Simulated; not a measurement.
Problem. Name a neutral molecule of C, Ge, O and H with HOMO–LUMO gap (PBE0/def2-TZVPP) between 8.20 and 8.50 eV and HOMO energy (PBE0/def2-TZVPP) between -8.10 and -7.80 eV (PBE0-D4/def2-TZVP geometry).

Solution. `C[O][Ge]([CH3])([OH])[OH]` (8.37 eV, -7.97 eV); `C[O][GeH2][OH]` (8.37 eV, -7.93 eV); `C[O][Ge]([O]C)([O]C)[O]C` (8.37 eV, -8.09 eV); `CC[O][Ge]([O]C)([O]C)[O]CC` (8.37 eV, -8.01 eV). Other molecules can fit too; these were computed, each in one conformer that needn't be the lowest.

Wall-clock time of a run on species here: PBE0-D4/def2-TZVP vibrational analysis, 73 s. It ran on 4 threads (processor not recorded). Development build of the program.
